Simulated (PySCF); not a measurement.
Input for PySCF:
```python
from pyscf import gto, scf, dft

mol = gto.Mole()
mol.atom = '''
    Si   -0.00000000   -0.00000000   -1.05277662
    Cl    0.00000000    0.00000000    0.86699251
'''
mol.basis = 'cc-pvtz'
mol.charge = 1
mol.verbose = 4
mol.build()

mf = dft.RKS(mol)
mf.xc = 'camb3lyp'
mf.kernel()
```

Task: What is the computed HOMO-LUMO gap (PySCF with CAMB3LYP/cc-pVTZ)?

Result: 9.14 eV

Task: What nuclear repulsion energy does CAMB3LYP/cc-pVTZ give?

Result: 65.6038 Eh

Task: Estimate the total energy that CAMB3LYP/cc-pVTZ returns for this input.

Result: -749.4393 Eh

Task: Give the HOMO energy at the level CAMB3LYP/cc-pVTZ.

Result: -17.49 eV

Task: Give the number of basis functions at the level CAMB3LYP/cc-pVTZ.

Result: 68

Task: Estimate the Mulliken (on the basis functions themselves) charges in atom order that CAMB3LYP/cc-pVTZ returns for this input.

Result: Si1 0.81, Cl2 0.19
